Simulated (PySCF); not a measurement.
**Ionisation energy of Rn⁵⁸⁺ by level of theory**

Rn⁵⁸⁺ [Ar] 3d10 (1S) → Rn⁵⁹⁺ [Ar] 3d9 (2D), as a difference of total energies. Computed with PySCF 2.14 in an even-tempered Gaussian basis (17 s from 16 bohr⁻², ratio 2.5; 13 p from 20 bohr⁻², ratio 2.5; 7 d from 20 bohr⁻², ratio 2.5; 4 f from 84 bohr⁻², ratio 2.7; 3 g from 130 bohr⁻², ratio 2.7), with scalar relativity by spin-free X2C-1e. Correlated levels: outer shells: [Ne] frozen; virtual orbitals above 40 to 60 times the deepest correlated orbital energy dropped. The calculations carry no spin-orbit coupling.

```json
{"method": "UHF", "ionisation energy (eV)": "6228.7"}
{"method": "LDA", "ionisation energy (eV)": "6224.5"}
{"method": "PBE", "ionisation energy (eV)": "6223.8"}
{"method": "PBE0", "ionisation energy (eV)": "6225.6"}
{"method": "r2SCAN", "ionisation energy (eV)": "6226.4"}
{"method": "r2SCAN0", "ionisation energy (eV)": "6227.6"}
{"method": "PW91", "ionisation energy (eV)": "6224.3"}
{"method": "MP2 (outer shells)", "ionisation energy (eV)": "6230.4"}
{"method": "SCS-MP2 (outer shells)", "ionisation energy (eV)": "6230.1"}
```

A first-order spin-orbit estimate (lowest level to lowest level, LS coupling) adds -54.718 eV.

Breit and QED terms and the two-electron picture change are absent.

For comparison: 6169 ± 6 eV (theoretical estimate listed by NIST; NIST Atomic Spectra Database, ionization energies).
